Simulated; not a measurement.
Rh V, 41 electrons, occupied as [Kr] 4d5 (the NIST ground configuration). Method: Dirac Kohn-Sham, exchange-only LDA, spin-unpolarised, spherical densities, finite nucleus; open shells fill j = l - 1/2 first; Fermi nuclear charge, rms radius 4.4945 fm; computed with a radial shooting solver on a logarithmic mesh with Libxc functionals.

Unscreened Slater integrals over Kohn-Sham orbitals (hartree). Large and small components are both included.

\begin{tabular}{lr}
integral & value \\ \hline
F0(4d5/2,4d5/2) & 0.68398 \\
F2(4d5/2,4d5/2) & 0.34658 \\
F4(4d5/2,4d5/2) & 0.22851 \\
F0(4d5/2,4d3/2) & 0.68688 \\
F2(4d5/2,4d3/2) & 0.34796 \\
G2(4d5/2,4d3/2) & 0.34779 \\
G4(4d5/2,4d3/2) & 0.22932 \\
F0(4d5/2,4p3/2) & 0.75226 \\
F2(4d5/2,4p3/2) & 0.37675 \\
G1(4d5/2,4p3/2) & 0.47563 \\
G3(4d5/2,4p3/2) & 0.29221 \\
F0(4d5/2,4p1/2) & 0.75977 \\
G3(4d5/2,4p1/2) & 0.28991 \\
F0(4d3/2,4d3/2) & 0.68983 \\
F2(4d3/2,4d3/2) & 0.34940 \\
F0(4d3/2,4p3/2) & 0.75621 \\
F2(4d3/2,4p3/2) & 0.37960 \\
G1(4d3/2,4p3/2) & 0.48010 \\
G3(4d3/2,4p3/2) & 0.29505 \\
F0(4d3/2,4p1/2) & 0.76387 \\
G1(4d3/2,4p1/2) & 0.47768 \\
F0(4p3/2,4p3/2) & 0.84672 \\
F2(4p3/2,4p3/2) & 0.44485 \\
F0(4p3/2,4p1/2) & 0.85781 \\
G2(4p3/2,4p1/2) & 0.44946 \\
F0(4p1/2,4p1/2) & 0.86948 \\
\end{tabular}

Timing: the run behind this took 0.11 s of wall time on one thread of Arm Neoverse V1. The host was shared, so the time is rough.
